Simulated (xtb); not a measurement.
xtb input (GFN2-xTB):

```bash
xtb mol.xyz --gfn 2 --sp --chrg 0 --uhf 2
```
mol.xyz:
```
3

B     -0.00000000    -0.00000000    -0.63426056
O     -0.00000000    -0.00000000    -1.83903293
Cl     0.00000000     0.00000000     1.05197449
```

Output:

```
           -------------------------------------------------
          |                Calculation Setup                |
           -------------------------------------------------

           -------------------------------------------------
          |                 G F N 2 - x T B                 |
           -------------------------------------------------

        Reference                      10.1021/acs.jctc.8b01176
      * Hamiltonian:
        H0-scaling (s, p, d)           1.850000    2.230000    2.230000
        zeta-weighting                 0.500000
      * Dispersion:
        s8                             2.700000
        a1                             0.520000
        a2                             5.000000
        s9                             5.000000
      * Repulsion:
        kExp                           1.500000    1.000000
        rExp                           1.000000
      * Coulomb:
        alpha                          2.000000
        third order                    shell-resolved
        anisotropic                    true
        a3                             3.000000
        a5                             4.000000
        cn-shift                       1.200000
        cn-exp                         4.000000
        max-rad                        5.000000

          ...................................................
          :                      SETUP                      :
          :.................................................:
          :  # basis functions                  18          :
          :  # atomic orbitals                  17          :
          :  # shells                            7          :
          :  # electrons                        16          :
          :  max. iterations                   250          :
          :  Hamiltonian                  GFN2-xTB          :
          :  restarted?                      false          :
          :  GBSA solvation                  false          :
          :  PC potential                    false          :
          :  electronic temp.          300.0000000     K    :
          :  accuracy                    1.0000000          :
          :  -> integral cutoff          0.2500000E+02      :
          :  -> integral neglect         0.1000000E-07      :
          :  -> SCF convergence          0.1000000E-05 Eh   :
          :  -> wf. convergence          0.1000000E-03 e    :
          :  Broyden damping             0.4000000          :
          :  net charge                          0          :
          :  unpaired electrons                  2          :
          ...................................................

 iter      E             dE          RMSdq      gap      omega  full diag
   1     -9.6035318 -0.960353E+01  0.129E+01    0.00       0.0  T
   2     -9.5746144  0.289174E-01  0.770E+00    0.00       1.0  T
   3     -9.6086629 -0.340485E-01  0.672E+00    0.00       1.0  T
   4     -9.6747342 -0.660713E-01  0.195E+00    0.00       1.0  T
   5     -9.6565119  0.182223E-01  0.285E+00    0.00       1.0  T
   6     -9.6880507 -0.315388E-01  0.703E-01    0.00       1.0  T
   7     -9.6895740 -0.152324E-02  0.374E-01    0.00       1.0  T
   8     -9.6897365 -0.162562E-03  0.238E-01    0.00       1.0  T
   9     -9.6899451 -0.208628E-03  0.102E-01    0.00       1.0  T
  10     -9.6899891 -0.439275E-04  0.192E-02    0.00       3.0  T
  11     -9.6899893 -0.268302E-06  0.130E-02    0.00       4.4  T
  12     -9.6899891  0.271766E-06  0.147E-02    0.00       3.9  T
  13     -9.6899896 -0.518621E-06  0.829E-03    0.00       7.0  T
  14     -9.6899899 -0.288344E-06  0.828E-04    0.00      69.8  T
  15     -9.6899899 -0.214116E-08  0.120E-04    0.00     482.9  T

   *** convergence criteria satisfied after 15 iterations ***

         #    Occupation            Energy/Eh            Energy/eV
      -------------------------------------------------------------
         1        2.0000           -1.0864365             -29.5634
       ...           ...                  ...                  ...
         3        2.0000           -0.5467839             -14.8787
         4        2.0000           -0.5116259             -13.9220
         5        2.0000           -0.5116259             -13.9220
         6        2.0000           -0.5032734             -13.6948
         7        1.5000           -0.4773331             -12.9889
         8        1.5000           -0.4773331             -12.9889
         9        0.5000           -0.1518774              -4.1328 (HOMO)
        10        0.5000           -0.1518774              -4.1328 (LUMO)
        11                         -0.0951036              -2.5879
        12                         -0.0355467              -0.9673
        13                         -0.0355467              -0.9673
        14                         -0.0074486              -0.2027
       ...                                ...                  ...
        17                          1.0893516              29.6428
      -------------------------------------------------------------
                  HL-Gap            0.0000000 Eh            0.0000 eV
             Fermi-level           -0.3146052 Eh           -8.5608 eV

 transition dipole moment (au) for excitation:           8           9
     X       Y       Z
   0.0000  -0.0000   0.0168  total (au/Debye):    0.017   0.043
 dE (eV)             :    8.856
 oscillator strength :  0.86135E-04

 SCC (total)                   0 d,  0 h,  0 min,  0.003 sec
 SCC setup                      ...        0 min,  0.000 sec (  2.869%)
 Dispersion                     ...        0 min,  0.000 sec (  1.189%)
 classical contributions        ...        0 min,  0.000 sec (  0.614%)
 integral evaluation            ...        0 min,  0.000 sec ( 12.246%)
 iterations                     ...        0 min,  0.001 sec ( 53.354%)
 molecular gradient             ...        0 min,  0.000 sec ( 13.096%)
 printout                       ...        0 min,  0.000 sec ( 16.301%)

         :::::::::::::::::::::::::::::::::::::::::::::::::::::
         ::                     SUMMARY                     ::
         :::::::::::::::::::::::::::::::::::::::::::::::::::::
         :: total energy              -9.632142471483 Eh    ::
         :: gradient norm              0.241537385554 Eh/a0 ::
         :: HOMO-LUMO gap              0.000000000000 eV    ::
         ::.................................................::
         :: SCC energy                -9.689989890879 Eh    ::
         :: -> isotropic ES            0.051671100601 Eh    ::
         :: -> anisotropic ES          0.000702257629 Eh    ::
         :: -> anisotropic XC         -0.001894752883 Eh    ::
         :: -> dispersion             -0.001130496389 Eh    ::
         :: repulsion energy           0.057847419396 Eh    ::
         :: add. restraining           0.000000000000 Eh    ::
         :: total charge               0.000000000001 e     ::
         :::::::::::::::::::::::::::::::::::::::::::::::::::::

           -------------------------------------------------
          |                Property Printout                |
           -------------------------------------------------

    * Orbital Energies and Occupations

         #    Occupation            Energy/Eh            Energy/eV
      -------------------------------------------------------------
         1        2.0000           -1.0864365             -29.5634
         2        2.0000           -0.6790063             -18.4767
         3        2.0000           -0.5467839             -14.8787
         4        2.0000           -0.5116259             -13.9220
         5        2.0000           -0.5116259             -13.9220
         6        2.0000           -0.5032734             -13.6948
Note: The following floating-point exceptions are signalling: IEEE_UNDERFLOW_FLAG IEEE_DENORMAL
normal termination of xtb
         7        1.5000           -0.4773331             -12.9889
         8        1.5000           -0.4773331             -12.9889
         9        0.5000           -0.1518774              -4.1328 (HOMO)
        10        0.5000           -0.1518774              -4.1328 (LUMO)
        11                         -0.0951036              -2.5879
        12                         -0.0355467              -0.9673
        13                         -0.0355467              -0.9673
        14                         -0.0074486              -0.2027
        15                         -0.0074486              -0.2027
        16                          0.1478609               4.0235
        17                          1.0893516              29.6428
      -------------------------------------------------------------
                  HL-Gap            0.0000000 Eh            0.0000 eV
             Fermi-level           -0.3146052 Eh           -8.5608 eV

     #   Z          covCN         q      C6AA      α(0)
     1   5 B        1.613     0.269    37.253    12.863
     2   8 O        0.789    -0.319    20.161     6.018
     3  17 Cl       0.824     0.050    97.626    15.115

 Mol. C6AA /au·bohr⁶  :        410.932507
 Mol. C8AA /au·bohr⁸  :      14734.471450
 Mol. α(0) /au        :         33.996283

Wiberg/Mayer (AO) data.
largest (>0.10) Wiberg bond orders for each atom

 ---------------------------------------------------------------------------
     #   Z sym  total        # sym  WBO       # sym  WBO       # sym  WBO
 ---------------------------------------------------------------------------
     1   5 B    2.557 --     2 O    1.545     3 Cl   1.012
     2   8 O    1.685 --     1 B    1.545     3 Cl   0.140
     3  17 Cl   1.153 --     1 B    1.012     2 O    0.140
 ---------------------------------------------------------------------------

Topologies differ in total number of bonds
Writing topology from bond orders to xtbtopo.mol

molecular dipole:
                 x           y           z       tot (Debye)
 q only:        0.000       0.000       0.886
   full:       -0.000       0.000       1.067       2.713
molecular quadrupole (traceless):
                xx          xy          yy          xz          yz          zz
 q only:        1.636       0.000       1.636       0.000       0.000      -3.272
  q+dip:        2.681       0.000       2.681      -0.000       0.000      -5.361
   full:        3.034      -0.000       3.034      -0.000       0.000      -6.069

           -------------------------------------------------
          | TOTAL ENERGY               -9.632142471483 Eh   |
          | GRADIENT NORM               0.241537385554 Eh/α |
          | HOMO-LUMO GAP               0.000000000000 eV   |
           -------------------------------------------------

------------------------------------------------------------------------
------------------------------------------------------------------------
 total:
 SCF:
```
